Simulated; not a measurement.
Reactions of `[AlH2][CH]=[CH][SnH3]`.

Program: an electronic-structure code. Geometries: PBE0-D4/def2-TZVP. ΔE: electronic, gas phase. CBS: MP2 limit from def2 TZ/QZ plus the TZ coupled-cluster correction, frozen cores. This one scheme is used for every species. Double bonds are as drawn, so ΔE can hold a change between cis and trans. def2 core potentials past Kr. For Se, Sn outer-core shells are correlated without core-valence functions, which leaves a few kJ/mol of doubt a bond. Scalar relativity is left out up to krypton. One conformer a species, not always the lowest. Close contacts that the SMILES don't draw, and that count in the energies: S···Al 2.50 Å in `[AlH2][O]CS[SiH3]`; S···Al 2.49 Å in `O[SiH]([AlH2])S`.

| reaction | CCSD/CBS(def2) (kJ/mol) | CCSD(T)/CBS(def2) (kJ/mol) |
| --- | --- | --- |
| `[AlH2]/[CH]=[CH]/[SnH3]` + `NCS` → `NC[S][AlH2]` + `C=[CH][SnH3]` | -111 | -112 |
| `[AlH2]/[CH]=[CH]/[SnH3]` + `OCS[SiH3]` → `[AlH2][O]CS[SiH3]` + `C=[CH][SnH3]` | -153 | -156 |
| `[AlH2]/[CH]=[CH]/[SnH3]` + H₂Se → `[AlH2][SeH]` + `C=[CH][SnH3]` | -126 | -125 |
| `[AlH2]/[CH]=[CH]/[SnH3]` + `C[SiH2]N` → `C[SiH2][NH][SnH3]` + `C=[CH][AlH2]` | -29 | -28 |
| `[AlH2]/[CH]=[CH]/[SnH3]` + `[SiH3]S` → `S[SiH2][SnH3]` + `C=[CH][AlH2]` | -49 | -48 |
| `[AlH2]/[CH]=[CH]/[SnH3]` + `CCO` → `CC[O][SnH3]` + `C=[CH][AlH2]` | -39 | -38 |
| `[AlH2]/[CH]=[CH]/[SnH3]` + `CCCF` → `F[CH2][SnH3]` + `CC/C=[CH]/[AlH2]` | 19 | 19 |
| `[AlH2]/[CH]=[CH]/[SnH3]` + `O[SiH2]S` → `O[SiH]([AlH2])S` + `C=[CH][SnH3]` | 9 | 5 |
| `[AlH2]/[CH]=[CH]/[SnH3]` + NH₃ → `N/C=[CH]/[SnH3]` + `[AlH3]` | 45 | 47 |
| `[AlH2]/[CH]=[CH]/[SnH3]` + CH₃NH₂ → `C[NH][AlH2]` + `C=[CH][SnH3]` | -94 | -93 |

Largest T1 diagnostic: 0.013, for `N/C=[CH]/[SnH3]`.

Wall-clock times of runs on species here (3 to 14 atoms): PBE0-D4/def2-TZVP relaxation (25 runs), 1.1 to 71 s each; PBE0-D4/def2-TZVP vibrational analysis (20 runs), 4.5 s to 3.1 min each. They ran on 2 to 4 threads of various AMD EPYC, Arm Neoverse and Intel Xeon processors (where recorded). Some hosts were shared, and the program was a development build.
